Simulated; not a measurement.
The berkelium ion Bk3+, 94 electrons, occupied as [Rn] 5f8 (the NIST ground configuration). All-electron calculation, scalar-relativistic Kohn-Sham, OLYP, spin-polarised, spherical densities, point nucleus; open shells are filled with parallel spins first (spin-orbit coupling, left out, can overturn this in heavy ions). Program: a radial shooting solver on a logarithmic mesh with Libxc functionals.

X-ray form factor f0, the Fourier transform of the density (f0(0) = 94):

| sin(theta)/lambda (1/angstrom) | f0 (electrons) |
|---|---|
| 0.05 | 93.105 |
| 0.1 | 90.576 |
| 0.15 | 86.825 |
| 0.2 | 82.371 |
| 0.25 | 77.690 |
| 0.3 | 73.127 |
| 0.4 | 65.021 |
| 0.5 | 58.415 |
| 0.6 | 52.971 |
| 0.8 | 44.354 |
| 1 | 37.830 |
| 1.25 | 31.578 |
| 1.5 | 26.562 |
| 2 | 19.205 |

Time and hardware: the calculation behind this took 0.45 s (wall time) on one thread (processor not recorded).
